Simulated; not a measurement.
Species: neutral lanthanum. Configuration: [Xe] 5d1.5 6s1.5 (fractional occupations, a model configuration). All-electron calculation, scalar-relativistic Kohn-Sham, PBE, spin-unpolarised, spherical densities, finite nucleus; Fermi nuclear charge, rms radius 4.855 fm. Program: a radial shooting solver on a logarithmic mesh with Libxc functionals.

Normalised radial functions P(r) = r R(r), r in bohr:

r              5p       5d
0.001635   0.0015   0.0000
0.0026     0.0034   0.0000
0.004135   0.0076   0.0001
0.006577   0.0166   0.0002
0.01046    0.0355   0.0008
0.0165     0.0705   0.0026
0.02625    0.1273   0.0086
0.04174    0.1893   0.0256
0.06639    0.1876   0.0654
0.1056     0.0188   0.1306
0.1679    -0.2514   0.1705
0.2671    -0.1954   0.0659
0.4214     0.3053  -0.1783
0.6702     0.3290  -0.2416
1.066     -0.4830   0.1148
1.695     -0.8568   0.5266
2.696     -0.4305   0.5767
4.288     -0.0780   0.3671
6.819     -0.0038   0.1379
10.76     0.0000   0.0254

5p: eigenvalue -21.631 eV, 3 radial nodes at r = 0.109, 0.325, 0.828 bohr, <r> = 1.81 bohr, 90 % of the charge inside 2.64 bohr. 5d: eigenvalue -2.592 eV, 2 radial nodes at r = 0.305, 0.951 bohr, <r> = 3.11 bohr, 90 % of the charge inside 5.02 bohr.

Cost: the run behind this needed 0.19 s on one thread (processor not recorded).
